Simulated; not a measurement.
The numbers below are computed, except where a source is named.
Species: Fm3.5+. Configuration: [Xe] 4f14 5d10 5f(up 6, down 6) 6p6 6s(up 0.5, down 0) (fractional occupations, a model configuration). Code: a radial shooting solver on a logarithmic mesh with Libxc functionals. Model: scalar-relativistic Kohn-Sham, PBE, spin-polarised, spherical densities, finite nucleus; Fermi nuclear charge, rms radius 5.89 fm (estimated from 0.836 A^(1/3) + 0.57 fm).

Normalised radial functions P(r) = r R(r), r in bohr:

r	6s up
0.00216	0.1313
0.002881	0.1438
0.003874	0.1508
0.005167	0.1472
0.006946	0.1269
0.009265	0.0847
0.01246	0.0148
0.01661	-0.0745
0.02216	-0.1656
0.02979	-0.2202
0.03973	-0.1833
0.05342	-0.0233
0.07125	0.1958
0.09503	0.3098
0.1278	0.1351
0.1704	-0.2474
0.2291	-0.4185
0.3056	-0.0350
0.4076	0.5240
0.548	0.4677
0.7308	-0.3041
0.9826	-1.0054
1.311	-1.0198
1.762	-0.5832
2.35	-0.2021
3.134	-0.0394
4.214	-0.0034

6s up: eigenvalue -96.736 eV, 5 radial nodes at r = 0.0131, 0.0551, 0.142, 0.311, 0.662 bohr, <r> = 1.24 bohr, 90 % of the charge inside 1.75 bohr.

Run time: the calculation behind this needed 0.32 s of wall time on one thread (processor not recorded).
